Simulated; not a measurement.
The berkelium ion Bk50+, configuration [Kr] 4d10 4f1.

All-electron calculation, Dirac Kohn-Sham, BLYP, spin-unpolarised, spherical densities, finite nucleus; open shells fill j = l - 1/2 first; Fermi nuclear charge, rms radius 5.82 fm (estimated from 0.836 A^(1/3) + 0.57 fm). Program: a radial shooting solver on a logarithmic mesh with Libxc functionals.

Energy parts (hartree):
part                       energy
total                 -30500.8599
kinetic                38873.9207
electron-nucleus      -75570.9761
Hartree                 6625.8996
exchange-correlation    -429.7042

Orbitals (lengths in bohr, moments of r in powers of bohr; r(90%) holds 90 % of the orbital's charge):
orbital,occ.,eigenvalue (hartree),<r^2>,<r^4>,r(90%)
1s1/2,2,-4928.928,0.0002249,1.473e-07,0.0235
2s1/2,2,-1011.256,0.003281,0.00001942,0.0827
2p1/2,2,-981.1715,0.002229,0.00001088,0.0712
2p3/2,4,-797.5166,0.003387,0.00002257,0.0857
3s1/2,2,-324.1763,0.02100,0.0006686,0.199
3p1/2,2,-310.3955,0.01872,0.0005586,0.191
3p3/2,4,-266.8290,0.02451,0.0009328,0.217
3d3/2,4,-245.2624,0.01823,0.0005776,0.194
3d5/2,6,-236.6802,0.01974,0.0006656,0.200
4s1/2,2,-141.2214,0.08719,0.01067,0.396
4p1/2,2,-134.9516,0.08502,0.01034,0.394
4p3/2,4,-121.3140,0.1043,0.01539,0.434
4d3/2,4,-111.5966,0.09746,0.01399,0.426
4d5/2,6,-108.9389,0.1027,0.01547,0.437
4f5/2,1,-97.25773,0.08357,0.01097,0.404
4f7/2,0,-96.43477,0.08562,0.01146,0.408

The highest occupied level is 4f5/2 at -2646.5 eV. The density falls to 0.001 e/bohr^3 at r = 0.86 bohr. For comparison, the ionisation energy in NIST's Atomic Spectra Database is 2670 eV (theoretical). In exact Kohn-Sham theory the highest level is minus the ionisation energy, but local and semilocal functionals leave it too shallow, through self-interaction and a potential that decays too fast; potentials with the right tail come closer. Summed over all electrons, <r^2> = 2.245 bohr^2, which gives a Langevin (diamagnetic) susceptibility term of -1.78 x 10^-6 cm^3/mol. The electron density at the nucleus is 9.443e+06 e/bohr^3.

Beside tabulated values, note that spin-unpolarised runs miss the spin-polarisation part of the exchange energy of open shells.

Timing: the calculation behind this took 0.11 s of wall time on one thread (processor not recorded).
